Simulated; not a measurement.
Consider the formal exchange of groups at the In–O bond: `[F][In]([Cl])[O][SiH3]` + `COC(C)(C)C` → `CC(C)(C)[O][In]([F])[Cl]` + `CO[SiH3]`.

Program: an electronic-structure code. Geometries: PBE0-D4/def2-TZVP. ΔE: electronic, gas phase. CCSD(T)/CBS adds triple-zeta CCSD(T) − MP2 to the extrapolated MP2 energy (def2 sets, frozen cores). def2 core potentials past Kr. For In outer-core shells are correlated without core-valence functions, which leaves a few kJ/mol of doubt a bond. Each species was taken in one conformer, which may not be the lowest.

`[F][In]([Cl])[O][SiH3]`:

Cartesian coordinates in Å:
```
F 1.013 0.524 2.496
In 1.171 -0.820 1.117
Cl 2.563 -2.600 1.416
O 0.089 -0.542 -0.478
Si -0.964 0.600 -1.007
H -0.319 1.941 -1.052
H -2.154 0.681 -0.117
H -1.399 0.217 -2.374
```

`COC(C)(C)C`:

Z-matrix (Å, degrees):
```
C
O 1 1.400
H 1 1.097 2 112.7
H 1 1.097 2 112.7 3 -123.2
H 1 1.091 2 106.5 3 118.4
C 2 1.428 1 117.3 3 61.1
C 6 1.519 2 103.7 1 179.6
C 6 1.524 2 111.0 1 -62.2
C 6 1.524 2 111.1 1 61.4
H 7 1.092 6 110.1 2 59.6
H 7 1.092 6 110.8 2 179.9
H 7 1.092 6 110.1 2 -59.7
H 8 1.092 6 110.2 2 -52.6
H 8 1.092 6 110.1 2 -172.2
H 8 1.092 6 112.0 2 68.4
H 9 1.092 6 110.1 2 172.1
H 9 1.092 6 112.0 2 -68.5
H 9 1.092 6 110.3 2 52.6
```

`CC(C)(C)[O][In]([F])[Cl]`:

```xyz
17

C    -0.321   -1.361    0.461
C     0.406   -0.068    0.120
C    -0.069    1.067    1.015
C     1.911   -0.253    0.247
O     0.190    0.268   -1.250
In   -1.591    0.613   -1.982
F    -1.630    1.055   -3.863
Cl   -3.651    0.575   -0.952
H    -0.007   -2.159   -0.215
H    -0.113   -1.676    1.486
H    -1.406   -1.233    0.376
H     0.425    2.000    0.736
H     0.149    0.864    2.066
H    -1.154    1.204    0.930
H     2.249   -1.048   -0.420
H     2.184   -0.516    1.272
H     2.428    0.668   -0.027
```

`CO[SiH3]`:

Z-matrix (Å, degrees):
```
C
O 1 1.408
H 1 1.091 2 108.3
H 1 1.096 2 111.5 3 119.2
H 1 1.096 2 111.5 3 -119.2
Si 2 1.642 1 122.4 3 -179.7
H 6 1.481 2 106.5 1 179.8
H 6 1.490 2 110.9 1 59.7
H 6 1.490 2 110.9 1 -60.1
```

| species | HF/CBS(def2) energy (Eh) |
| --- | --- |
| `[F][In]([Cl])[O][SiH3]` | -1113.97837 |
| `COC(C)(C)C` | -271.29897 |
| `CC(C)(C)[O][In]([F])[Cl]` | -980.00690 |
| `CO[SiH3]` | -405.26011 |

(1) Work out ΔE.

Largest T1 diagnostic among the species: 0.015.

## Answers

(1) ΔE = (-980.00690) + (-405.26011) − (-1113.97837) − (-271.29897) = 0.01033 Eh = +0.28 eV. CCSD(T)/CBS gives +0.11 eV.

The D4 term adds −0.05 eV with B3LYP and −0.03 eV with PBE0; it sums over pairs of atoms, weighted by their polarisabilities, and B3LYP, whose exchange is more repulsive, gets the larger term. Leaving LDA and LC-ωPBE aside and taking each functional with its dispersion term where it has one, the values, not all of them listed here, spread over 0.13 eV, from BLYP-D4 to PBE-QIDH. From PBE to PBE0 (25 % exact exchange), in def2-TZVPP and without D4, ΔE moves by +0.06 eV.

B3LYP here is the variant with VWN-RPA as its local correlation; programs differ in this.

Wall times of runs on species here (8 to 18 atoms): BLYP-D4/def2-TZVPP single point (4 runs), 1.9 to 2.5 s each on 2 to 4 threads, plus one NVIDIA H100 GPU for 2 of the runs; PBE0-D4/def2-TZVPP single point (4 runs), 2.1 to 3.8 s each on 2 to 4 threads, plus one NVIDIA H100 GPU for 2 of the runs; LC-wPBE/def2-TZVPP single point (3 runs), 2.7 to 4 s each on 2 to 4 threads, plus one NVIDIA H100 GPU for 2 of the runs; CCSD(T)/def2-TZVPP single point (4 runs), 9 s to 3.9 min each on 2 to 4 threads, plus one NVIDIA H100 GPU for 2 of the runs; PBE0-D4/def2-TZVP relaxation (4 runs), 8.6 to 55 s each on 2 to 4 threads, plus one NVIDIA H100 GPU for 2 of the runs; PBE0-D4/def2-TZVP vibrational analysis (2 runs), 80 s to 2.3 min each on 2 to 4 threads. The processor was AMD EPYC 7R13 (where recorded). Some hosts and some GPUs were shared, so the times are rough. The program was a development build.
